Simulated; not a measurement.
Species: H2SSi, SMILES `[SiH]S` (charge 0, multiplicity 1).

Task: Give a relaxed geometry from the program with PBE0-D3(BJ)/def2-TZVP.

Result: Several could match; the one computed here: the end point of this relaxation (other conformers can exist; outside a Z-matrix the atoms follow the SMILES, hydrogens last).
Z-matrix (Å, degrees):
```
S
H 1 1.3460
Si 1 2.1154 2 97.37
H 3 1.5249 1 89.30 2 180.00
```
